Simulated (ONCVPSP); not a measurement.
Cutoff test, americium (Am), ONCV

americium, optimised norm-conserving Vanderbilt (ONCV), made with ONCVPSP 4.0.1 (LDA (Perdew-Wang 92), scalar-relativistic). Core [Xe] 4f14 5d10 5f6, reference 6s2 6p6 6d1 7s2. Waves: 6s+7s: rc 2.25 bohr, ncon 5, nbas 9, qcut 6.4 1/bohr, 2 projectors; 6p: rc 2.60 bohr, ncon 4, nbas 7, qcut 5.7 1/bohr, 2 projectors, debl 0.4 Ha; 6d: rc 4.00 bohr, ncon 4, nbas 9, qcut 3.7 1/bohr, 2 projectors, debl 1.9 Ha. Local part: polynomial inside 2.20 bohr (lpopt 5, dvloc0 0 Ha). Core correction: none.

In the p channel the program set the typed energies aside and used -0.936, 0.250 Ha.

Problem. For each optimised wave give the share of its norm inside rc, the residual kinetic energy above qcut (Ha) and the cutoffs (Ha) for errors of 10, 1, 0.1 and 0.01 mHa per electron.

Solution.

| wave | norm inside rc | residual KE | 10 mHa | 1 mHa | 0.1 mHa | 0.01 mHa |
| --- | --- | --- | --- | --- | --- | --- |
| 6s | 0.963 | 1.8e-06 | 11.4 | 14.6 | 16.9 | 19.2 |
| 7s | 0.080 | 8.8e-07 | 9.1 | 13.1 | 16.0 | 18.4 |
| 6p | 0.925 | 1.1e-07 | 4.0 | 6.1 | 10.8 | 13.0 |
| p projector 2 | 0.167 | 5.9e-07 | 3.9 | 8.8 | 12.2 | 14.1 |
| 6d | 0.768 | 6.3e-07 | 3.3 | 4.5 | 5.3 | 6.1 |
| d projector 2 | 0.265 | 2.5e-04 | 4.7 | 6.2 | 9.1 | 21.7 |

The occupied waves need 15 Ha and 17 Ha for 1 and 0.1 mHa. 1 of 4 tests not solved or not reliable.

The ONCVPSP run behind this took 7.8 s (wall time) on one thread (processor not recorded).
